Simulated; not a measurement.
The same ligand exchange along the group Mg, Zn, Cd.

Calculated with an electronic-structure code (gas phase, PBE0-D4/def2-TZVP geometries, no zero-point term in ΔE). CBS: MP2 limit from def2 TZ/QZ plus the TZ coupled-cluster correction, frozen cores. This one scheme is used for every species. Functionals use def2-TZVPP. B3LYP here is the variant with VWN-RPA as its local correlation; programs differ in this. def2 core potentials past Kr. For Br, Cd, Mg outer-core shells are correlated without core-valence functions, which leaves a few kJ/mol of doubt a bond. Scalar relativity is left out up to krypton. Each species was taken in one conformer, which may not be the lowest.

```csv
reaction,MP2/CBS(def2) (kJ/mol),B3LYP-D4 (kJ/mol),B2PLYP (kJ/mol),revPBE-D4 (kJ/mol)
`[Cl][Mg][Br]` + CH₃OH → `C[O][Mg][Cl]` + HBr,86,85,86,87
`[Cl][Zn][Br]` + CH₃OH → `C[O][Zn][Cl]` + HBr,122,116,115,110
`[Cl][Cd][Br]` + CH₃OH → `C[O][Cd][Cl]` + HBr,152,142,143,132
```

Give the CCSD(T)/CBS values in the same order. (Best estimate.)

The calculation gave: 87, 122, 150 kJ/mol.

Largest T1 diagnostic: 0.016, for `C[O][Cd][Cl]`.

Wall-clock times of runs on species here (2 to 7 atoms): revPBE-D4/def2-TZVPP single point (8 runs), 0.59 to 2.5 s each; PBE0-D4/def2-TZVP vibrational analysis (8 runs), 3.5 s to 1.8 min each. They ran on 2 to 4 threads of various AMD EPYC, Arm Neoverse and Intel Xeon processors (where recorded). Some hosts were shared, and the program was a development build.
